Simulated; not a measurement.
Consider the cleavage of the Si–As bond: `[SiH3]C[AsH][SiH3]` + `[NH2][Sn][OH]` → `[NH2][Sn][O][SiH3]` + `[SiH3]C[AsH2]`.

Isolated molecules relaxed with PBE0-D4/def2-TZVP; ΔE leaves out vibrations. CCSD(T)/CBS is the MP2 limit (def2-TZVPP, def2-QZVPP) plus CCSD(T) − MP2 in def2-TZVPP, frozen cores. Functionals use def2-TZVPP. B3LYP here is the variant with VWN-RPA as its local correlation; programs differ in this. def2 core potentials past Kr. For As, Sn outer-core shells are correlated without core-valence functions, which leaves a few kJ/mol of doubt a bond. Scalar relativity is left out up to krypton. Each species was taken in one conformer, which may not be the lowest.

`[SiH3]C[AsH][SiH3]`:

Z-matrix (Å, degrees):
```
Si
C 1 1.872
H 1 1.489 2 110.8
H 1 1.487 2 110.0 3 120.4
H 1 1.487 2 109.8 3 -120.1
As 2 1.989 1 111.3 3 -175.9
H 2 1.093 1 109.6 3 -58.5
H 2 1.092 1 110.2 3 60.2
Si 6 2.362 2 96.2 1 -157.2
H 6 1.525 2 96.0 1 -64.4
H 9 1.489 6 111.8 2 45.9
H 9 1.487 6 108.2 2 -73.5
H 9 1.487 6 110.0 2 167.7
```

`[NH2][Sn][OH]`:

```xyz
6

N    -0.283   -0.315    0.973
Sn   -1.061   -0.474   -0.886
O     0.387    0.507   -1.823
H    -0.730   -0.699    1.791
H     0.582    0.143    1.221
H     1.104    0.838   -1.276
```

`[NH2][Sn][O][SiH3]`:

```xyz
9

N     0.602   -1.691    1.008
Sn    0.865    0.024    2.026
O     0.134    1.196    0.595
Si   -0.505    1.204   -0.898
H     0.208   -1.747    0.080
H     0.844   -2.603    1.363
H    -0.623   -0.175   -1.465
H     0.345    1.996   -1.829
H    -1.870    1.797   -0.882
```

`[SiH3]C[AsH2]`:

Cartesian coordinates in Å:
```
Si -0.178 0.250 -1.201
C 0.063 0.732 0.587
As 0.281 -0.801 1.822
H -0.334 1.445 -2.078
H -1.397 -0.592 -1.333
H 0.997 -0.530 -1.673
H 0.950 1.359 0.707
H -0.787 1.312 0.954
H 1.285 -1.556 0.956
H -0.878 -1.619 1.260
```

| level | ΔE (kcal/mol) | difference from CCSD(T)/CBS |
| --- | --- | --- |
| PBE0-D4 | -17.0 | 3.0 |
| B3LYP-D4 | -20.4 | -0.4 |
| B2PLYP | -20.9 | -0.9 |
| B3LYP | -20.4 | -0.4 |
| CCSD/def2-TZVPP | -21.3 | -1.3 |
| CCSD(T)/def2-TZVPP | -20.5 | -0.5 |
| HF/def2-QZVPP | -26.4 | -6.4 |
| MP2/def2-QZVPP | -20.2 | -0.2 |
| SCS-MP2/def2-QZVPP | -21.8 | -1.8 |
| HF/CBS(def2) | -26.4 | -6.4 |
| CCSD(T)/CBS | -20.0 | 0 |

Largest T1 diagnostic among the species: 0.017.

From PBE to PBE0 (25 % exact exchange), in def2-TZVPP and without D4, ΔE moves by −1.7 kcal/mol. In def2-TZVPP, CCSD(T) changes the Hartree–Fock value by +5.3 kcal/mol (the triples alone add +0.8 kcal/mol) and MP2 changes it by +5.4 kcal/mol.

CCSD(T)/CBS has its own doubt, a few kJ/mol and more with outer-core shells, so smaller differences from it don't rank the levels.

Wall-clock times of runs on species here (6 to 13 atoms): PBE0-D4/def2-TZVPP single point (4 runs), 0.95 to 6 s each; B3LYP-D4/def2-TZVPP single point (4 runs), 1.2 to 9 s each; MP2/def2-QZVPP single point (4 runs), 4.1 to 45 s each; PBE0-D4/def2-TZVP relaxation (4 runs), 8.5 to 89 s each; PBE0-D4/def2-TZVP vibrational analysis (3 runs), 26 s to 3.5 min each; CCSD(T)/def2-TZVPP single point (4 runs), 17 s to 6.6 min each. They ran on 2 to 4 threads of Arm Neoverse V1 or Arm Neoverse V2. The hosts were shared, so the times are rough. The program was a development build.
